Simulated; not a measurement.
Reactions of `[NH2][GeH2][O][SiH](N)F`.

Computed with an electronic-structure code on PBE0-D4/def2-TZVP structures; ΔE is electronic, products minus reactants. CCSD(T)/CBS is the MP2 limit (def2-TZVPP, def2-QZVPP) plus CCSD(T) − MP2 in def2-TZVPP, frozen cores. This one scheme is used for every species, atoms too. Functionals use def2-TZVPP. B3LYP here is the variant with VWN-RPA as its local correlation; programs differ in this. Open shells (•) are unrestricted, without spin–orbit coupling. Spin–orbit coupling would lower the free atoms: a little for F, O, Si; clearly for Ge. Elements past krypton have def2 core potentials. Bonds to Ge, Sn are less sure, by a few kJ/mol each and by 10 to 20 or more in all where they break to atoms, as the def2 sets lack core-valence functions. Scalar relativity is left out up to krypton. Each species was taken in one conformer, which may not be the lowest.

```csv
reaction,ωB97M-V (kJ/mol),CCSD/CBS(def2) (kJ/mol),B3LYP-D4 (kJ/mol)
`[NH2][GeH2][O][SiH](N)F` + `N[SiH](O)F` → `N[Si@@H](F)O[Si@@H](N)F` + `[NH2][GeH2][OH]`,15,11,13
`[NH2][GeH2][O][SiH](N)F` + `C=N` → `C=[N][GeH2][NH2]` + `N[SiH](O)F`,54,52,54
`[NH2][GeH2][O][SiH](N)F` → F• + Ge• + 7 H• + 2 N• + O• + Si•,4644,4591,4625
`[NH2][GeH2][O][SiH](N)F` + H₂ → `N[SiH2][O][GeH2][NH2]` + H–F,152,147,151
`[NH2][GeH2][O][SiH](N)F` + `FBS` → `N[SiH](F)S` + `[NH2][GeH2][O]BF`,-9,-8,-7
`[NH2][GeH2][O][SiH](N)F` + `C=S` → `[NH2][GeH2][CH]=S` + `N[SiH](O)F`,73,70,73
`[NH2][GeH2][O][SiH](N)F` + `[OH][SnH3]` → `N[SiH](F)[O][SnH3]` + `[NH2][GeH2][OH]`,6,1,7
`[NH2][GeH2][O][SiH](N)F` + H₂O → `N[SiH](O)F` + `[NH2][GeH2][OH]`,30,30,32
`[NH2][GeH2][O][SiH](N)F` + NH₃ → `[NH2][GeH2][NH2]` + `N[SiH](O)F`,53,50,55
`[NH2][GeH2][O][SiH](N)F` + `N[SiH2]N` → `N[SiH2]N[SiH](N)F` + `[NH2][GeH2][OH]`,62,63,61
```

**Question.** Give the CCSD(T)/CBS values in the same order. (Best estimate.)

**Answer.** Computed: 13, 52, 4662, 147, -7, 68, 2, 32, 51, 61 kJ/mol.

Largest T1 diagnostic: 0.016, for `C=S`.

Wall-clock times of runs on species here (2 to 14 atoms): PBE0-D4/def2-TZVPP single point (21 runs), 0.05 to 19 s each on 2 to 4 threads, plus one NVIDIA H100 GPU for 3 of the runs; PBE0-D4/def2-TZVP relaxation (21 runs), 0.15 to 80 s each on 2 to 4 threads, plus one NVIDIA H100 GPU for 5 of the runs. They ran on various AMD EPYC and Arm Neoverse processors (where recorded). Some hosts and some GPUs were shared, and the program was a development build.
